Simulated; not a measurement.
A geometry relaxed with B3LYP-D3(BJ)/def2-TZVP, charge 0, multiplicity 1:

```xyz
11

C      2.7375     0.1482    -0.7120
C      1.5199    -0.0886    -0.2826
C      0.3506    -0.3226     0.1335
C     -0.8694    -0.5595     0.5608
C     -2.0676     0.2796     0.2338
H      3.5651    -0.4983    -0.4437
H      2.9563     0.9976    -1.3491
H     -1.0350    -1.4244     1.1993
H     -2.8315    -0.3198    -0.2699
H     -2.5241     0.6707     1.1478
H     -1.8018     1.1171    -0.4089
```

Write the SMILES and the bond lengths and angles.

`C=C=C=CC`
Bonded distances (Å): C1–C2 1.313, C1–H6 1.084, C1–H7 1.084, C2–C3 1.263, C3–C4 1.314, C4–C5 1.499, C4–H8 1.088, C5–H9 1.094, C5–H10 1.094, C5–H11 1.089. Bond angles (°): C2–C1–H6 121.3, C2–C1–H7 121.4, H6–C1–H7 117.3, C1–C2–C3 179.7, C2–C3–C4 179.6, C3–C4–C5 124.8, C3–C4–H8 118.4, C5–C4–H8 116.8, C4–C5–H9 110.6, C4–C5–H10 110.6, C4–C5–H11 111.4, H9–C5–H10 106.8, H9–C5–H11 108.7, H10–C5–H11 108.7.
